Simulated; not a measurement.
Input (CCSD(T)/cc-pVTZ):

Input:
```yaml
crystal:
  periodic: [false, false, false]
  atoms:
    - {symbol: C, position_ang: [2.94221245, 0.59951486, -0.22621355]}
    - {symbol: C, position_ang: [2.25999723, -0.77323867, -0.09438751]}
    - {symbol: C, position_ang: [1.21942471, -0.82111382, 0.96964766]}
    - {symbol: C, position_ang: [-0.22832096, -0.96955145, 0.66128513]}
    - {symbol: C, position_ang: [-0.86345207, 0.30132387, 0.05724375]}
    - {symbol: C, position_ang: [-2.33495867, 0.10806597, -0.27814118]}
    - {symbol: O, position_ang: [-2.95200825, 1.28724745, -0.78409585]}
    - {symbol: H, position_ang: [2.21793219, 1.37328332, -0.48633969]}
    - {symbol: H, position_ang: [3.41268976, 0.88949472, 0.71531937]}
    - {symbol: H, position_ang: [3.71542138, 0.58051874, -0.99756031]}
    - {symbol: H, position_ang: [1.81734488, -1.05201025, -1.05579387]}
    - {symbol: H, position_ang: [3.03922199, -1.51985083, 0.10958642]}
    - {symbol: H, position_ang: [1.52033001, -0.59694683, 1.98718774]}
    - {symbol: H, position_ang: [-0.78120258, -1.23964608, 1.56525727]}
    - {symbol: H, position_ang: [-0.37222025, -1.79151662, -0.05272865]}
    - {symbol: H, position_ang: [-0.76126507, 1.13534678, 0.75552475]}
    - {symbol: H, position_ang: [-0.31902824, 0.57889712, -0.85214659]}
    - {symbol: H, position_ang: [-2.89532945, -0.14857761, 0.62282761]}
    - {symbol: H, position_ang: [-2.45205495, -0.72514251, -0.98389557]}
    - {symbol: H, position_ang: [-2.49518971, 1.54816575, -1.59107750]}
basis:
  gaussian:
    orbitals: cc-pVTZ
magnetization: {spin_polarized: true, initial_magnetization: 1}
correlation: {method: ccsd_t, electrons: outside_noble_gas}
```

Output:

```
Functional definition: HF
integrals: 9.80 GiB planned
2214 factors; integrals over basis functions are off by at most 1.0e-3 eV
2.79 GiB of device memory are held for the factors and their scratch space
mean field: 2.85 GiB planned
mean field evaluation 1: about -8421.5987 eV, gradient 3.2e1 eV
mean field evaluation 2: about -8421.5986 eV, gradient 3.2e1 eV
mean field evaluation 4: about -8427.2785 eV, gradient 4.2e0 eV
mean field evaluation 8: about -8427.4165 eV, gradient 2.3e-1 eV
mean field evaluation 16: about -8427.4072 eV, gradient 1.2e0 eV
mean field -8427.41748068 eV, -309.7018801061 hartree, gradient 2.5e-6 eV, S^2 0.764748; 0 other end points of the search recorded, 0 dependent functions left out
7 core orbitals not correlated
reference -8427.41748068 eV, -309.7018801061 hartree; 22, 21 occupied and 363, 364 virtual orbitals, 2214 factors
second order -34.29709868 eV of doubles, -0.00000000 eV of singles
coupled cluster: 41.28 GiB planned
cycle   1  -35.27524935 eV  change   -9.8e-1 eV  update   1.1e-1
cycle   2  -36.07377942 eV  change   -8.0e-1 eV  update   3.2e-2
cycle   3  -36.22434550 eV  change   -1.5e-1 eV  update   1.6e-2
cycle   4  -36.22201255 eV  change    2.3e-3 eV  update   4.8e-3
cycle   5  -36.22061859 eV  change    1.4e-3 eV  update   2.7e-3
cycle   6  -36.22136027 eV  change   -7.4e-4 eV  update   9.6e-4
cycle   7  -36.22119555 eV  change    1.6e-4 eV  update   4.3e-4
cycle   8  -36.22114139 eV  change    5.4e-5 eV  update   1.2e-4
cycle   9  -36.22116683 eV  change   -2.5e-5 eV  update   5.7e-5
cycle  10  -36.22114172 eV  change    2.5e-5 eV  update   2.1e-5
perturbative correction -1.40380237 eV, -0.0515887856 hartree
Total energy: -8465.04242476 eV, -311.0845712983 hartree
```

It need not be the lowest isomer of its formula.
